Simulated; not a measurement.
Problem. Valence configurations of Rn+. All-electron calculation, Dirac Kohn-Sham, PBE, spin-unpolarised, spherical densities, finite nucleus; open shells fill j = l - 1/2 first; Fermi nuclear charge, rms radius 5.6915 fm. Program: a radial shooting solver on a logarithmic mesh with Libxc functionals. Order these by energy: [Hg] 6p5; [Xe] 4f14 5d9.5 6s2 6p5.5; [Xe] 4f14 5d10 6s1 6p6; [Xe] 4f13 5d10 6s2 6p6; [Xe] 4f14 5d9 6s2 6p6.

Solution. From the lowest, in eV above it: [Hg] 6p5 0.000; [Xe] 4f14 5d10 6s1 6p6 15.818; [Xe] 4f14 5d9.5 6s2 6p5.5 19.734; [Xe] 4f14 5d9 6s2 6p6 40.405; [Xe] 4f13 5d10 6s2 6p6 217.53. NIST lists [Hg] 6p5 as the ground configuration; this level of theory agrees among the configurations tried. The energies are those of spherical spin-averaged densities, not of single terms.

Run times: 5 timed runs behind this took 0.17 to 0.21 s of wall time each (median 0.2 s), on one thread (processor not recorded).
